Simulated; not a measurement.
## Which is lower?

The two ends of one reaction step of C$_{2}$H$_{7}$BFN, singlet (PBE0-D4/def2-TZVP).

A:

B1  (-1.175, -0.634, -0.807)
H2  (-2.089, -1.178, -0.258)
N3  (-0.130, -0.070, -0.084)
C4  (-0.085, -0.109, 1.356)
C5  (0.992, 0.596, -0.700)
H6  (0.886, 0.582, -1.784)
F7  (-1.172, -0.572, -2.147)
H8  (-0.064, 0.904, 1.776)
H9  (-0.963, -0.625, 1.742)
H10  (0.811, -0.634, 1.708)
H11  (1.057, 1.639, -0.368)
H12  (1.934, 0.102, -0.434)
(Å)

B:

| atom | x (Å) | y (Å) | z (Å) |
| --- | --- | --- | --- |
| B1 | -0.8352 | 0.8194 | -1.0343 |
| H2 | 0.1818 | -2.1113 | -0.8534 |
| N3 | -0.3263 | 0.4193 | 0.1428 |
| C4 | -0.2235 | -0.0585 | 1.4786 |
| C5 | 0.6739 | 1.0158 | -0.7936 |
| H6 | 0.5407 | -2.7425 | -1.0296 |
| F7 | -1.9356 | 0.9133 | -1.7517 |
| H8 | 0.1344 | 0.7299 | 2.1494 |
| H9 | -1.2019 | -0.3936 | 1.8271 |
| H10 | 0.4750 | -0.8996 | 1.5412 |
| H11 | 1.0903 | 1.9793 | -0.4913 |
| H12 | 1.4265 | 0.3285 | -1.1852 |

Basis: def2-TZVPP; cores frozen in the correlated methods. B3LYP uses VWN-RPA correlation.

(1) Which structure is lower at CCSD(T), and by how much? (To be estimated.)

No T1 diagnostic of these runs exceeds 0.012.

## Answers

(1) The calculation gives: A, by 251.6 kJ/mol (electronic energy, against the other). By their contacts, A is C₂H₇BFN ([CH3][N]([CH3])[BH][F]) and B is a complex of C₂H₅BFN ([CH3][N]1[CH2][B]1[F]) + H₂.

All methods give the same order:

```
      method  E(B) − E(A) (kJ/mol)
       SPW92                 252.1
      PBE-D4                 230.7
     BLYP-D4                 232.8
   r2SCAN-D4                 243.9
      B97M-V                 239.5
     PBE0-D4                 244.9
    B3LYP-D4                 244.9
  r2SCAN0-D4                 252.1
    BHLYP-D4                 262.5
CAM-B3LYP-D4                 253.7
     wB97X-V                 249.6
     wB97M-V                 246.1
      B2PLYP                 246.9
    PBE-QIDH                 253.6
  RPA on PBE                 248.7
          HF                 269.2
         MP2                 246.2
        CCSD                 255.9
     CCSD(T)                 251.6
```

Labels in which every atom is bracketed show which atoms are joined, not bond orders.

For scale, one of the runs: CCSD(T)/def2-TZVPP, 253 basis functions, launched by `dft run in.yaml --threads 4 --pin off --events-out ev --progress --plain --max-ram 9574MiB`. The run took 2.8 min on 4 CPU threads of an Arm Neoverse V1 (shared host), with 6 GiB of host memory at its peak.
